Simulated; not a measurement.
Reactions of `[O]=[Nb]([OH])([OH])[F]`.

Gas-phase electronic energies from the program, PBE0-D4/def2-TZVP geometries. CBS: MP2 limit from def2 TZ/QZ plus the TZ coupled-cluster correction, frozen cores. This one scheme is used for every species. Functionals use def2-TZVPP. def2 core potentials past Kr. For Nb outer-core shells are correlated without core-valence functions, which leaves a few kJ/mol of doubt a bond. One conformer a species, not always the lowest.

| reaction | ωB97M-V (kcal/mol) |
| --- | --- |
| `[O]=[Nb]([OH])([OH])[F]` + NH₃ → `[NH2][Nb](=[O])([OH])[OH]` + H–F | 27.1 |
| `[O]=[Nb]([OH])([OH])[F]` + H–F → `[O]=[Nb]([OH])([F])[F]` + H₂O | -8.4 |
| `[O]=[Nb]([OH])([OH])[F]` + H₂O → `[O]=[Nb]([OH])([OH])[OH]` + H–F | 9.9 |
| `[O]=[Nb]([OH])([OH])[F]` + CH₄ → `[CH3][Nb](=[O])([OH])[F]` + H₂O | 36.4 |
| `[O]=[Nb]([OH])([OH])[F]` + NH₃ → `[NH2][Nb](=[O])([OH])[F]` + H₂O | 11.3 |
| `[O]=[Nb]([OH])([OH])[F]` + HCl → `[O]=[Nb]([OH])([OH])[Cl]` + H–F | 2.8 |
| `[O]=[Nb]([OH])([OH])[F]` + HCl → `[O]=[Nb]([OH])([F])[Cl]` + H₂O | -5.2 |
| `[O]=[Nb]([OH])([OH])[F]` + CH₄ → `[CH3][Nb](=[O])([OH])[OH]` + H–F | 45.5 |

(1) Give the CCSD(T)/CBS values in the same order. (Best estimate.)

Largest T1 diagnostic: 0.022, for `[O]=[Nb]([OH])([OH])[OH]`.

## Answers

(1) Computed: 24.1, -7.1, 8.5, 34.5, 9.9, -0.1, -6.7, 42.2 kcal/mol.

Wall times of runs on species here (2 to 10 atoms): PBE0-D4/def2-TZVPP single point (14 runs), 0.15 to 10 s each on 2 to 4 threads; PBE0-D4/def2-TZVP vibrational analysis (13 runs), 0.8 s to 3.5 min each on 2 to 4 threads, plus one NVIDIA H100 GPU for one of the runs. They ran on various AMD EPYC, Arm Neoverse and Intel Xeon processors (where recorded). Some hosts and some GPUs were shared with other jobs. The program was a development build.
